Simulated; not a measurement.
[Ni(MeOH)6]2+ (C6H24NiO6²⁺). Charge 2, multiplicity 3. Geometry PBE-D4/def2-SVP; atoms count from 1.

```xyz
37

Ni   -0.010   -0.294   -0.136
O    -1.069    0.736    1.320
C    -0.457    1.260    2.528
H    -1.963    0.412    1.541
H    -1.154    1.965    3.021
H     0.450    1.808    2.219
H    -0.183    0.444    3.227
O     0.818   -1.304   -1.776
C     1.590   -0.687   -2.838
H     1.193   -2.187   -1.587
H     2.633   -0.479   -2.518
H     1.078    0.257   -3.103
H     1.608   -1.346   -3.728
O     1.373   -1.032    1.226
C     2.651   -0.512    1.667
H     1.360   -2.004    1.326
H     2.840   -0.812    2.717
H     2.587    0.588    1.614
H     3.478   -0.872    1.021
O    -1.389    0.291   -1.571
C    -2.657    0.979   -1.445
H    -1.400   -0.280   -2.364
H    -2.882    1.535   -2.376
H    -2.553    1.699   -0.614
H    -3.483    0.270   -1.226
O     1.126    1.423   -0.380
C     0.560    2.695   -0.790
H     2.007    1.328   -0.793
H     1.299    3.502   -0.618
H    -0.323    2.875   -0.153
H     0.256    2.677   -1.856
O    -0.935   -2.138    0.231
C    -1.640   -2.492    1.447
H    -1.391   -2.550   -0.530
H    -2.666   -2.067    1.464
H    -1.050   -2.092    2.291
H    -1.704   -3.593    1.543
```

Single mean-field runs in def2-TZVP are fitted with def2-universal-jkfit.

Estimate the Mulliken populations of the heavy atoms from the PBE0/def2-TZVP orbitals of the program.


| atom | charge (e) | spin (α − β) | d electrons |
| --- | --- | --- | --- |
| Ni1 | 0.75 | 1.77 | 8.35 |
| O2 | -0.45 | 0.04 | – |
| C3 | -0.24 | 0.00 | – |
| O8 | -0.43 | 0.03 | – |
| C9 | -0.28 | 0.00 | – |
| O14 | -0.43 | 0.03 | – |
| C15 | -0.25 | 0.00 | – |
| O20 | -0.43 | 0.03 | – |
| C21 | -0.25 | 0.00 | – |
| O26 | -0.45 | 0.04 | – |
| C27 | -0.24 | 0.00 | – |
| O32 | -0.43 | 0.03 | – |
| C33 | -0.27 | 0.00 | – |
Mulliken values depend strongly on the basis.

Where does the spin sit?

Summed by element: Ni 1.77, O 0.20, C 0.01, H 0.02, of 2 unpaired in all. Largest on single atoms: Ni1 1.77, O26 0.04, O2 0.04.

And the Mayer bond orders between heavy atoms (over 0.3)?

Ni1–O2 0.32 (2.07 Å); Ni1–O8 0.33 (2.10 Å); Ni1–O14 0.34 (2.08 Å); Ni1–O20 0.34 (2.07 Å); Ni1–O26 0.32 (2.07 Å); Ni1–O32 0.33 (2.10 Å); O2–C3 0.88 (1.45 Å); O8–C9 0.88 (1.45 Å); O14–C15 0.88 (1.45 Å); O20–C21 0.88 (1.45 Å); O26–C27 0.88 (1.45 Å); O32–C33 0.88 (1.45 Å).
